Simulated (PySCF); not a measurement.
## Badger's rule along the sixth-period p block: bonds to Ga

PBE0 in PySCF with def2-SVP on every atom (core potentials on Tl, Pb, Bi, At), for the lowest determinant that a PBE0 search found; no spin–orbit coupling. Badger's rule says that Re = d + c·k^(−1/3) for bonds between atoms of fixed rows.

| molecule | state (unpaired electrons) | Re (Å) | k (mdyn/Å) |
| --- | --- | --- | --- |
| GaAt | singlet (closed shell) | 2.678 | 1.18 |
| GaPb | quartet (σ ↑, π ↑↑) | 2.722 | ? |
| GaBi | triplet (π ↑↑) | 2.840 | ? |
| TlGa | triplet (σ ↑, π ↑) | 2.916 | 0.472 |

Q: Fix c and d from GaAt and TlGa.

A: c = (2.916 − 2.678)/(0.472^(−1/3) − 1.18^(−1/3)) = 0.704, d = 2.678 − c·1.18^(−1/3) = 2.012 Å.

Q: Predict k of the others and set the computed values beside them.

A: 

| molecule | k by the rule | k computed | difference (%) |
| --- | --- | --- | --- |
| GaPb | 0.974 | 0.842 | 16 |
| GaBi | 0.614 | 0.787 | -22 |

The rule misses by 19 % on average; it knows nothing of spin state or of how ionic a bond is, and both change along this series.

These are scalar-relativistic numbers at best; spin–orbit coupling would shift them, the dissociation energy most. States were picked by a PBE0 search and need not be the measured ground states.
